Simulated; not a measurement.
Problem. The table gives one normalised radial function P(r) = r R(r) of Md+ in [Rn] 5f13 7p1 (r in bohr). Calculated with a radial shooting solver on a logarithmic mesh with Libxc functionals: scalar-relativistic Kohn-Sham, LDA (Slater exchange, Perdew-Wang correlation), spin-polarised, spherical densities, finite nucleus; open shells are filled with parallel spins first (spin-orbit coupling, left out, can overturn this in heavy ions); Fermi nuclear charge, rms radius 5.89 fm (estimated from 0.836 A^(1/3) + 0.57 fm).

r	P
0.0004963	0.0614
0.000689	0.0751
0.0009565	0.0907
0.001328	0.1078
0.001843	0.1253
0.002559	0.1408
0.003552	0.1506
0.004931	0.1485
0.006845	0.1264
0.009502	0.0758
0.01319	-0.0075
0.01846	-0.1154
0.02562	-0.2041
0.03557	-0.2078
0.04938	-0.0659
0.06854	0.1798
0.09515	0.3086
0.1321	0.0763
0.1834	-0.3469
0.2545	-0.3192
0.3534	0.3099
0.4905	0.5817
0.6809	-0.1441
0.9453	-0.9761
1.312	-1.0028
1.822	-0.5210
2.529	-0.1474
3.51	-0.0207
4.873	-0.0012
6.765	0.0000
9.391	0.0000
13.04	0.0000

Which n and l does it have? It may be an empty orbital.

Solution. n = 6, l = 0: the number of nodes gives n - l - 1 = 5, the rise at small r (about r^(l+1), flatter next to the nucleus through relativity) gives l, and the extent must fit the shell. The curve is that of 6s up; the table hardly tells the two spins apart. 6s up: eigenvalue -71.131 eV, 5 radial nodes at r = 0.0129, 0.0542, 0.140, 0.306, 0.649 bohr, <r> = 1.23 bohr, 90 % of the charge inside 1.75 bohr.

The calculation behind this needed 0.54 s of wall time on one thread (processor not recorded).
